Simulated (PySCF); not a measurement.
Species: C4H6AlCl.
SMILES with atom numbers: `[CH3:1][C:2]#[C:3][Al:4]([CH3:5])[Cl:6]` (hydrogens: H7, H8, H9 on C1; H10, H11, H12 on C5)

Method: PBE0-D3(BJ)/def2-SVP geometry optimisation, gas phase (PySCF); density fitting, grid level 1; the optimiser is geomeTRIC in internal coordinates, started from a GFN2-xTB structure with every atom displaced at random (about 0.01 Å).

Step 0: E = -23345.0532 eV
```
atom  x, y, z in Å  |  force x, y, z in eV/Å
C1      3.0853   -0.3090    0.1782   -1.348   1.995  -0.226
C2      1.6583    0.0641    0.2644    0.222  -0.277   0.003
C3      0.4670    0.3543    0.3361    0.562  -0.049  -0.023
Al4    -1.3476    0.8636    0.4373   -0.738  -1.904  -0.063
C5     -2.8614   -0.4791    0.4655    0.572   1.155   0.996
Cl6    -1.7895    2.8588    0.4909   -0.251   1.213   0.046
H7      3.3528   -0.4324   -0.8695    0.262  -0.107  -0.343
H8      3.2718   -1.2001    0.7182    0.345  -1.335   0.733
H9      3.6783    0.5179    0.6130    0.087  -0.244  -0.139
H10    -2.9529   -1.0017   -0.4680   -0.019  -0.454  -0.952
H11    -3.8415   -0.0202    0.6943    0.199   0.049  -0.081
H12    -2.6820   -1.2440    1.2369    0.107  -0.043   0.049
```

Step 1: E = -23345.2113 eV
```
atom  x, y, z in Å  |  force x, y, z in eV/Å
C1      3.0108   -0.3198    0.1789   -0.186  -0.051   0.128
C2      1.6176    0.0854    0.2750    0.038  -0.039  -0.014
C3      0.4447    0.4297    0.3476    0.086   0.046   0.001
Al4    -1.3858    0.9048    0.4419   -0.148  -0.421  -0.032
C5     -2.7725   -0.4759    0.4708    0.041   0.169  -0.015
Cl6    -1.8829    2.9477    0.4968   -0.043   0.087   0.006
H7      3.2922   -0.4738   -0.8738    0.042  -0.051   0.000
H8      3.1906   -1.2577    0.7364   -0.010   0.114  -0.127
H9      3.6673    0.4561    0.5970    0.073   0.036   0.013
H10    -2.8255   -1.0107   -0.4959    0.054   0.078   0.067
H11    -3.7759   -0.0779    0.6863    0.003   0.027  -0.021
H12    -2.5421   -1.2358    1.2363    0.049   0.006  -0.007
```

Problem. Estimate the geometry and energy of step 2. (The exact step hangs on the optimiser's Hessian estimate; all steps are aligned on step 1, rigid shifts and turns removed.)

Solution. E = -23345.2198 eV, largest force 0.085 eV/Å
```
atom  x, y, z in Å  |  force x, y, z in eV/Å
C1      3.0232   -0.3093    0.1799   -0.039   0.031   0.041
C2      1.6276    0.0785    0.2720    0.018  -0.009  -0.011
C3      0.4512    0.4091    0.3439   -0.011  -0.002  -0.001
Al4    -1.3864    0.8617    0.4391    0.057  -0.050  -0.013
C5     -2.7925   -0.4675    0.4744   -0.055  -0.027   0.039
Cl6    -1.8769    2.9095    0.4961   -0.028   0.080   0.002
H7      3.3133   -0.4666   -0.8705    0.014  -0.015  -0.003
H8      3.2116   -1.2443    0.7308    0.006   0.003  -0.020
H9      3.6776    0.4715    0.5984    0.004  -0.007  -0.007
H10    -2.8511   -0.9952   -0.4927    0.013   0.000   0.000
H11    -3.7858   -0.0433    0.6875    0.025   0.010  -0.011
H12    -2.5732   -1.2322    1.2384   -0.003  -0.012  -0.015
```

The energy changes by -0.0085 eV. The first-order estimate −F·Δx gives -0.0161 eV and the mean of the old and new forces, exact on a quadratic surface, -0.0082 eV. The step makes an angle of 74° with the force vector and moves no atom by more than 0.043 Å.

What follows is the cost of the whole optimisation. Hardware: Arm Neoverse V2, one thread, shared host with 96 logical CPUs at a one-minute load of 54. Cost: 24 s wall, 0.50 GiB resident at most.
